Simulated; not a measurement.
Results of a calculation; reference values are marked as such.
Species: Rn IV. Configuration: [Hg] 6p3. Level of theory: scalar-relativistic Kohn-Sham, exchange-only PBE, spin-polarised, spherical densities, finite nucleus; open shells are filled with parallel spins first (spin-orbit coupling, left out, can overturn this in heavy ions); Fermi nuclear charge, rms radius 5.6915 fm (a radial shooting solver on a logarithmic mesh with Libxc functionals).

Radial electron density D(r) = 4 pi r^2 rho(r):

r (bohr)  D(r) (e/bohr)  spin D(r)
0.003295          67.15  -0.000140
0.004538          89.01   0.000253
0.0062            108.6    0.00144
0.00847           120.5    0.00443
0.01166           119.7     0.0112
0.01594           110.5     0.0234
0.02177           109.4     0.0404
0.02998           132.4     0.0527
0.04096           161.8     0.0398
0.05596           157.7    0.00141
0.07706           131.4    0.00195
0.1053            144.4     0.0765
0.1438            152.2     0.0637
0.1981            102.4  -0.000273
0.2706            98.74      0.157
0.3696            102.2     0.0661
0.5091            53.46      0.105
0.6954            32.39      0.448
0.9501            24.17    -0.0348
1.308             11.42      0.541
1.787             5.299       1.92
2.442             2.206       1.49
3.363            0.4352      0.367
4.594           0.03063     0.0287
6.276         0.0004769   0.000467

D(r) has 4 maxima, at r = 0.00970, 0.0466, 0.130, 0.325 bohr, and minima at 0.0192, 0.0828, 0.232 bohr, inside which lie 1.86, 10.97, 30.09 electrons.

Timing: the run behind this took 0.39 s on one thread (processor not recorded).
